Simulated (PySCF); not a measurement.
Cartesian coordinates in Å; atom numbers follow the order of the lines, from 1:
```xyz
15

Cu   -1.569   -0.782   -1.987
S    -1.412   -0.720    0.180
C    -0.915    1.043    0.454
C     0.572    1.027    0.799
C     1.202   -0.173    0.101
C     0.299   -1.353    0.408
H    -1.540    1.456    1.258
H    -1.126    1.594   -0.472
H     1.046    1.976    0.505
H     0.699    0.924    1.889
H     1.235   -0.011   -0.989
H     2.231   -0.359    0.446
H     0.437   -2.214   -0.259
H     0.399   -1.690    1.452
F    -1.591   -0.792   -3.740
```

Non-relativistic, a single conformation, no solvent, equivalent nuclei averaged. B3LYP/pcSseg-1 (pcSseg-2 on Cu) with gauge-including orbitals; PBE0-D3(BJ)/def2-SVP geometry; PySCF 2.14.0 with density-fitted response routines.

References, each an isolated molecule treated in the same way: ¹³C, ¹H vs TMS; CS2 for ³³S; ¹⁹F against CFCl3.

```tsv
atoms	nucleus	count	δ (ppm)
C3/C6	¹³C	2	43.5
F15	¹⁹F	1	-276.5
H9/H10/H11/H12	¹H	4	?
S2	³³S	1	?
C4/C5	¹³C	2	34.7
H7/H8/H13/H14	¹H	4	3.02
```

Task: Complete the table.

Result: 
- H9/H10/H11/H12: 2.08 ppm, hydrogen on a carbon bonded to 2 C
- S2: 0 ppm, sulfur bonded to 2 C, Cu

Shifts are as computed, not scaled to solution data. Of 1309 compounds with measured shifts, 239 miss one by over three times the rms of a fit or turn the order of signals round; such compounds aren't used in these exercises. Unscaled 19F shifts against computed CFCl3 carry errors that often reach 10 to 50 ppm.

The B3LYP/pcSseg-1 Cu:pcSseg-2 NMR shielding run behind this (15 atoms in its input) needed 37 s of wall time on one thread of Arm Neoverse V1, with a peak memory of 1.2 GiB. The host was shared with other jobs, which can slow a run.
